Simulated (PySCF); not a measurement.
Predicted microwave data (PBE0/pcSseg-1 in PySCF (dipole) on a GFN2-xTB geometry, gas phase) for one isomer of C2H8O5Si2:

- Rotational constants: A = 2708, B = 602.8, C = 510.6 MHz
- Dipole components: |μa| = 3.92 D, |μb| = 0.70 D, |μc| = 1.04 D
- Inertial defect: -35.20 u·Å²
- κ: -0.92

**Question.** Which structure is it? (One computed conformer of each.)
A. `[CH3:1][O:2][C:3](=[O:4])[SiH2:5][O:6][SiH:7]([OH:8])[OH:9]` with C1–O2–C3–O4 0°, O2–C3–Si5–O6 170°, C3–Si5–O6–Si7 8°, Si5–O6–Si7–O8 138°, O6–Si7–O8–H -84°
B. `[CH3:1][C:2](=[O:3])[O:4][SiH2:5][O:6][SiH:7]([OH:8])[OH:9]` with C1–C2–O4–Si5 178°, C2–O4–Si5–O6 48°, O4–Si5–O6–Si7 -65°, Si5–O6–Si7–O8 172°, O6–Si7–O8–H -80°

**Answer.** A. It is COC(=O)[SiH2]O[SiH](O)O, a near-prolate asymmetric top, point group C1. The candidates at the same level (rigid rotor, commonest isotopes):

```
                 SMILES  A (MHz)  B (MHz)  C (MHz)  μa (D)  μb (D)  μc (D)  Δ (u·Å²)  point group                        rotor
CC(=O)O[SiH2]O[SiH](O)O     2073    723.4    582.6    3.39    1.08    1.31    -74.92           C1               asymmetric top
COC(=O)[SiH2]O[SiH](O)O     2708    602.8    510.6    3.92    0.70    1.04    -35.20           C1  near-prolate asymmetric top
```

`CC(=O)O[SiH2]O[SiH](O)O` has A 23 % too low. No structure here is proved a minimum.

Timing: of two timed runs behind this (PBE0/pcSseg-1 NMR shielding; inputs of 17 atoms), the shorter took 72 s of wall time and the longer 73 s, on one thread of Arm Neoverse N1. The hosts were shared, so the times are rough.
